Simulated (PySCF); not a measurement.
A GIAO shielding run with PySCF (density fitting, non-relativistic, gas phase) on SMILES CC(=S)c1nc(C)no1, C$_{5}$H$_{6}$N$_{2}$OS:

```
{"job": {"kind": "nmr", "xc": "PBE0", "basis": "pcSseg-1"}, "charge": 0, "multiplicity": 1}
C     -2.532278     0.699075    -0.381282
C     -1.923063    -0.647925    -0.235917
S     -2.792790    -2.023259    -0.138732
C     -0.483727    -0.691271    -0.184899
N      0.322883     0.337734    -0.258406
C      1.555223    -0.223317    -0.163408
C      2.812075     0.549466    -0.197040
N      1.500964    -1.525984    -0.039588
O      0.190285    -1.841457    -0.052380
H     -3.615307     0.623489    -0.414653
H     -2.162880     1.173856    -1.289992
H     -2.228087     1.334004     0.450675
H      2.801933     1.296467     0.593848
H      2.896200     1.069765    -1.149146
H      3.654156    -0.122654    -0.066645
```

Hardware: 1 thread of an x86-64 server CPU, shared host. The job also computes population analyses, field gradients, ring-centre shieldings.

Problem. How large is the calculation?

Solution. 74 electrons, 190 basis functions and 997 auxiliary functions.

Problem. How long does it take?

Solution. 40 s of wall time, with 15 SCF cycles and 6 response iterations. Times on a shared host scatter by some tens of per cent.
